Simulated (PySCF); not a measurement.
# Substituent effects on chemical shifts

Parent skeleton `[SiH3:1][GeH2:2][GeH3:3]`; one hydrogen on atom 3 is replaced by X. Hydrogens on one atom are averaged.

Level of theory: PBE0-D3(BJ)/def2-SVP geometry, shieldings: GIAO PBE0/pcSseg-1, in PySCF (one averaged value for each set of equivalent atoms, one computed conformer, relativity neglected, no solvent model).

Chemical shifts δ = σref − σ; ²⁹Si (σ = 351.99 ppm) and ¹H (σ = 31.27 ppm) vs TMS; ⁷³Ge (σ = 1330.28 ppm) against GeMe4, all at this level.

Parent (X = H): Si1 -98.2, Ge2 -357.5, Ge3 -321.9, H(Si1) 3.74, H(Ge2) 3.49, H(Ge3) 3.67 ppm. Effects are Δδ = δ(X) − δ(H), positive for deshielding.

Question: Give Δδ (ppm) for X = OSiH3, SSiH3, C2H5, CH2Cl, OCH3.

Answer: 
```
    X                       SMILES   Si1    Ge2     Ge3  H(Si1)  H(Ge2)  H(Ge3)
OSiH3  [SiH3][O][GeH2][GeH2][SiH3]  -2.3   +1.0  +292.9   +0.12   +0.11   +1.91
SSiH3  [SiH3][S][GeH2][GeH2][SiH3]  -2.9  +18.2  +188.3   +0.01   +0.24   +1.27
 C2H5     C[CH2][GeH2][GeH2][SiH3]  -3.7   -9.8  +118.5   -0.03   -0.05   +0.33
CH2Cl    [SiH3][GeH2][GeH2][CH2]Cl  +4.3   -6.2  +134.3   +0.14   -0.06   +0.57
 OCH3       C[O][GeH2][GeH2][SiH3]  +1.4  -11.6  +299.8   +0.17   -0.09   +1.63
```

Question: Which position responds most, and to which substituents?

Answer: Ge3: from +118.5 ppm with C2H5 to +299.8 ppm with OCH3.

Time and hardware: 6 timed runs behind this (PBE0/pcSseg-1 NMR shielding; inputs of 11 to 17 atoms) needed 16 to 42 s of wall time each (median 31 s), on one thread (processor not recorded).
